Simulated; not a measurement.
All-electron atom: No0.5+ in [Xe] 4f14 5d10 5f14 6s(up 1, down 0.5) 6p6 7s2 (fractional occupations, a model configuration). All-electron calculation, scalar-relativistic Kohn-Sham, r2SCAN, spin-polarised, spherical densities, finite nucleus; meta-GGA in the generalised Kohn-Sham scheme; Fermi nuclear charge, rms radius 5.9 fm (estimated from 0.836 A^(1/3) + 0.57 fm). Program: a radial shooting solver on a logarithmic mesh with Libxc functionals.

Normalised radial functions P(r) = r R(r), r in bohr:

```
   r/bohr * 5f down (the largest magnitude, 1.06, reaches the edge; | marks zero)
0.0005778                             *
0.0009338                             *
 0.001497                             *
 0.002419                             *
  0.00391                             *
 0.006268                             *
  0.01013                             *
  0.01637                             *
  0.02646                             *
  0.04242                             |*
  0.06855                             |  *
   0.1108                             |        *
   0.1776                             |             *
    0.287                             |        *
   0.4638                *            |
   0.7496  *                          |
    1.202         *                   |
    1.942                    *        |
    3.139                           * |
    5.032                             *
    8.132                             *
```

5f down: eigenvalue -12.004 eV, 1 radial node at r = 0.357 bohr, <r> = 1.04 bohr, 90 % of the charge inside 1.66 bohr.

The run behind this needed 0.26 s of wall time on one thread (processor not recorded).
